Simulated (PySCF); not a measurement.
GeH6Si. Atoms are numbered in the order given.

```xyz
8

Si     0.0000     0.0000     1.6020
Ge     0.0000     0.0000    -0.7756
H      1.2090     0.6980     2.1132
H     -1.2090     0.6980     2.1132
H      0.0000    -1.3961     2.1132
H      1.2467    -0.7198    -1.3163
H     -1.2467    -0.7198    -1.3163
H      0.0000     1.4396    -1.3163
```
Charge 0, spin multiplicity 1.

Geometry: PBE0-D3(BJ)/def2-TZVP.

The numbers are results of PBE0/def2-TZVPD run with PySCF, not measurements.

Mulliken values depend strongly on the basis, most of all with diffuse functions as here. ESP charges are fitted to the potential on shells at 1.4 to 2.0 van der Waals radii. Atomic charges (e):

| atom | Mulliken | meta-Löwdin | ESP fit | IAO |
|---|---|---|---|---|
| Si1 | -0.05 | (withheld) | 0.14 | 0.32 |
| Ge2 | -0.27 | (withheld) | 0.08 | 0.19 |
| H3 | 0.01 | (withheld) | -0.04 | -0.10 |
| H4 | 0.01 | (withheld) | -0.04 | -0.10 |
| H5 | 0.01 | (withheld) | -0.04 | -0.10 |
| H6 | 0.09 | (withheld) | -0.03 | -0.07 |
| H7 | 0.09 | (withheld) | -0.03 | -0.07 |
| H8 | 0.09 | (withheld) | -0.03 | -0.07 |

Problem. Some entries are withheld; supply them. (An estimate is asked for; the answer gives what the named calculation found.)

Solution. 
- Si1, meta-Löwdin: 0.24
- Ge2, meta-Löwdin: 0.11
- H3, meta-Löwdin: -0.07
- H4, meta-Löwdin: -0.07
- H5, meta-Löwdin: -0.07
- H6, meta-Löwdin: -0.04
- H7, meta-Löwdin: -0.04
- H8, meta-Löwdin: -0.04
